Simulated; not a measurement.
The numbers below are computed, except where a source is named.
All-electron atom: the germanium ion Ge3+ in [Ar] 3d10 4s1.

Code: a radial shooting solver on a logarithmic mesh with Libxc functionals. Model: Dirac Kohn-Sham, LDA (Slater exchange, Perdew-Zunger correlation), spin-unpolarised, spherical densities, point nucleus.

Energy parts (hartree):
| part | energy |
|---|---|
| total | -2093.84297 |
| kinetic | 2137.49356 |
| electron-nucleus | -5020.16259 |
| Hartree | 864.55286 |
| exchange-correlation | -75.72680 |

Orbitals (lengths in bohr, moments of r in powers of bohr; r(max) is where P^2 peaks):
orbital	occ.	eigenvalue (hartree)	<r^2>	r(max)	small-component weight
1s1/2	2	-403.2393	0.002981	0.03077	1.34e-02
2s1/2	2	-51.56277	0.05215	0.1764	2.59e-03
2p1/2	2	-46.05522	0.04041	0.1392	2.58e-03
2p3/2	4	-44.88604	0.04190	0.1421	2.53e-03
3s1/2	2	-7.41747	0.4510	0.5431	5.95e-04
3p1/2	2	-5.59994	0.4822	0.5374	5.46e-04
3p3/2	4	-5.44214	0.4984	0.5460	5.32e-04
3d3/2	4	-2.34540	0.6621	0.4996	4.05e-04
3d5/2	6	-2.32356	0.6711	0.5024	4.01e-04
4s1/2	1	-1.50288	3.824	1.617	9.19e-05

The highest occupied level is 4s1/2 at -40.895 eV. Summed over all electrons, <r^2> = 14.72 bohr^2, which gives a Langevin (diamagnetic) susceptibility term of -11.7 x 10^-6 cm^3/mol. The density falls to 0.001 e/bohr^3 at r = 3.03 bohr.

Timing: the calculation behind this took 0.11 s on one thread (processor not recorded).
